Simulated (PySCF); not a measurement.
Spinor energies of Bk⁹⁵⁺ (berkelium, charge +95)

Start: 1s2. Calculated with PySCF 2.14 in an even-tempered Gaussian basis (14 s from 420 bohr⁻², ratio 2.4; 12 p from 540 bohr⁻², ratio 2.4; 3 d from 1700 bohr⁻², ratio 2.6; 3 f from 2500 bohr⁻², ratio 2.6): generalised Hartree-Fock with the X2C-1e Hamiltonian and a Gaussian nucleus; one run each with spin-orbit coupling (SO) switched off, then screened by Boettger's factors.

```
spinor shell  electrons  ε, spin-free (eV)  ε, screened SO (eV)  weight of nominal j (screened SO)  rms radius, screened SO (bohr)
       1s1/2          2          -147403.2            -147403.2                              1.000                          0.0140
```

| quantity | spin-free | screened SO |
| --- | --- | --- |
| E (hartree) | -10918.97513 | -10918.97513 |
| M_J | 0 | 0 |
| ⟨J²⟩ | 0.000 | 0.000 |
| ⟨L²⟩ | 0.000 | 0.000 |
| ⟨S²⟩ | 0.000 | 0.000 |

Breit and QED terms are absent; they matter most for the inner s and p1/2 levels.

Densities and radii are taken from the X2C orbitals without a picture-change correction, which distorts them close to the nucleus.

Without spin-orbit coupling the j labels of p, d and f shells carry no meaning; the spin-free column gives the mean over the occupied spinors of each nl shell.
